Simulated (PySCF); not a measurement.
# [Y(NCS)2]+ at several levels of theory

Computed with PySCF 2.14.0 (density fitting, no spin-orbit coupling) at the geometry relaxed with PBE0:

```xyz
7
[Y(NCS)2]+ (singlet)
Y     0.0000    0.0000   -1.3935
N     1.7135    0.0000   -0.2576
C     2.6371    0.0000    0.5413
S     3.8224    0.0000    1.5462
N    -1.7135    0.0000   -0.2576
C    -2.6371    0.0000    0.5413
S    -3.8224    0.0000    1.5462
```

| level | basis | state | HOMO (eV) | gap (eV) | charge on Y1 (e) | dipole about the centre of mass (D) | largest force component (eV/Å) |
| --- | --- | --- | --- | --- | --- | --- | --- |
| PBE0 | Y def2-SVP with ECP28, N def2-SVP, C def2-SVP, S def2-SVP | singlet | -11.07 | 3.88 | 1.37 | 8.12 | 0.02 |
| TPSSh | the same | singlet | -10.50 | 3.08 | 1.35 | 8.02 | 0.32 |
| PBE0 | Y def2-TZVP with ECP28, N def2-TZVP, C def2-TZVP, S def2-TZVP | singlet | -11.06 | 3.86 | 1.67 | 8.05 | 0.40 |

Charges are Mulliken's, which hang on the basis. The relaxation used the grid (50, 194), these runs (75, 302) or, all-electron (x2c bases, spin-free X2C Hamiltonian), (99, 590).

(1) What does CAM-B3LYP with Y def2-SVP with ECP28, N def2-SVP, C def2-SVP, S def2-SVP give here?

## Answers

(1) state singlet, HOMO (eV) -12.13, gap (eV) 5.60, charge on Y1 (e) 1.36, dipole about the centre of mass (D) 8.36, largest force component (eV/Å) 0.19. Time: 12 s on 2 threads of Arm Neoverse V1, with other jobs on the host, from an already converged density.
